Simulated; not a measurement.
A set of 12 reactions (redistribution), with CCSD(T)/CBS values in kJ/mol:

```json
{"reaction": "`[CH3][Hf]([NH2])([NH2])[NH2]` + `[SiH3][O][Mg][N]([SiH3])[SiH3]` → `[CH3][Hf]([NH2])([NH2])[O][SiH3]` + `[NH2][Mg][N]([SiH3])[SiH3]`", "ΔE": "1.3"}
{"reaction": "`C[O][Mg][S]C` + `C[SiH](N)Cl` → `C[S][Mg][Cl]` + `CO[SiH](C)N`", "ΔE": "-72.4"}
{"reaction": "`N[SiH2][SiH](N)F` + `C[SiH](N)CN` → `C[SiH](F)[SiH2]N` + `NC[SiH](N)N`", "ΔE": "11.3"}
{"reaction": "`CO[SiH2][SiH2]Cl` + `C[SiH](F)[SiH2]O` → `O[SiH2][SiH2][SiH2]Cl` + `CO[SiH](C)F`", "ΔE": "-55.1"}
{"reaction": "`N[SiH2][SiH](N)F` + `N[SiH](O)S[SiH3]` → `N[Si@H](F)S[Si@@H](N)O` + `N[SiH2][SiH3]`", "ΔE": "-28.6"}
{"reaction": "`O[SiH2]/C=C/[SiH3]` + `CC[SiH]1CO1` → `C[SiH2]/C=C/[SiH3]` + `OC[SiH]1CO1`", "ΔE": "160.6"}
{"reaction": "`N[SiH2][SiH](N)F` + `F[SiH2]OP` → `N[SiH2]OP` + `N[SiH](F)[SiH2]F`", "ΔE": "4.8"}
{"reaction": "`[CH3][Nb]([CH3])([CH3])=[O]` + `OC1(F)[SiH2]S1` → `[CH3][Nb]([CH3])(=[O])[OH]` + `CC1(F)[SiH2]S1`", "ΔE": "-179.2"}
{"reaction": "`F[Si]([SiH3])(Cl)Br` + `BN([SiH2]C)C(C)(C)C` → `BN([SiH2][SiH3])C(C)(C)C` + `C[Si](F)(Cl)Br`", "ΔE": "-11.0"}
{"reaction": "`CO[SiH2][SiH2]Cl` + `[SiH3]C[SiH](Cl)Cl` → `Cl[SiH2][SiH](Cl)Cl` + `CO[SiH2]C[SiH3]`", "ΔE": "5.2"}
{"reaction": "`CC1=[N+](C)[B-](C)(C)N1C` + `C[NH][GeH2][Cl]` → `CC1=[N+](C)[B-](C)(Cl)N1C` + `C[NH][GeH2][CH3]`", "ΔE": "-2.1"}
{"reaction": "`CC1=[N+](C)[B-](C)(C)N1C` + `[CH3][Sn][SH]` → `CB(C)S` + `CC1=[N+](C)[Sn-]([CH3])[N]1C`", "ΔE": "3.1"}
```

Calculated with an electronic-structure code (gas phase, PBE0-D4/def2-TZVP geometries, no zero-point term in ΔE). CBS: MP2 limit from def2 TZ/QZ plus the TZ coupled-cluster correction, frozen cores. This one scheme is used for every species. Double bonds are as drawn, so ΔE can hold a change between cis and trans. Functionals use def2-TZVPP. B3LYP here is the variant with VWN-RPA as its local correlation; programs differ in this. def2 core potentials past Kr. For Br, Ge, Hf, Mg, Nb, Sn outer-core shells are correlated without core-valence functions, which leaves a few kJ/mol of doubt a bond. Scalar relativity is left out up to krypton. Each species was taken in one conformer, which may not be the lowest.

Q: Give the mean, mean absolute and largest difference (level minus CCSD(T)/CBS, kJ/mol) for: PBE-D4, r2SCAN-D4, ωB97M-V, B2PLYP, r2SCAN, B3LYP, HF/def2-TZVPP, MP2/def2-TZVPP, SCS-MP2/def2-TZVPP, CCSD/def2-TZVPP, HF/def2-QZVPP, HF/CBS(def2), MP2/CBS(def2), CCSD/CBS(def2). (An estimate is asked.)

A: The calculation gave: 
```csv
level,mean,mean absolute,largest
PBE-D4,0.7,6.6,-18.0
r2SCAN-D4,-0.8,3.9,8.4
ωB97M-V,0.0,2.9,8.0
B2PLYP,0.2,2.3,-7.6
r2SCAN,-0.7,3.7,8.6
B3LYP,1.0,4.3,8.3
HF/def2-TZVPP,-0.6,5.2,-18.5
MP2/def2-TZVPP,0.1,2.5,-7.5
SCS-MP2/def2-TZVPP,0.4,2.2,-7.2
CCSD/def2-TZVPP,-0.4,2.2,-7.3
HF/def2-QZVPP,-0.3,5.3,-17.7
HF/CBS(def2),-0.2,5.3,-17.6
MP2/CBS(def2),0.8,2.0,7.8
CCSD/CBS(def2),0.3,0.8,2.6
```

The largest T1 diagnostic in the set is 0.021, for `[CH3][Nb]([CH3])([CH3])=[O]` (customary mark 0.02).

CCSD(T)/CBS is a level of theory with its own doubt, and the functionals carry their triple-zeta basis error, so these figures describe this set and don't rank the functionals.

Wall-clock times of runs on species here (7 to 24 atoms): PBE-D4/def2-TZVPP single point (44 runs), 1.3 to 14 s each on 2 to 8 threads, plus one NVIDIA H100 GPU for 9 of the runs; r2SCAN-D4/def2-TZVPP single point (44 runs), 2.1 to 16 s each on 2 to 8 threads, plus one NVIDIA H100 GPU for 9 of the runs; wB97M-V/def2-TZVPP single point (44 runs), 3.8 to 42 s each on 2 to 8 threads, plus one NVIDIA H100 GPU for 9 of the runs; CCSD(T)/def2-QZVPP single point, 20 s on one NVIDIA H100 GPU, with 2 threads; PBE0-D4/def2-TZVP relaxation (44 runs), 7.5 s to 2.8 min each on 2 to 8 threads, plus one NVIDIA H100 GPU for 11 of the runs; PBE0-D4/def2-TZVP vibrational analysis (31 runs), 50 s to 11 min each on 2 to 8 threads, plus one NVIDIA H100 GPU for 4 of the runs. They ran on various AMD EPYC, Arm Neoverse and Intel Xeon processors (where recorded). Some hosts and some GPUs were shared, so the times are rough. The program was a development build.
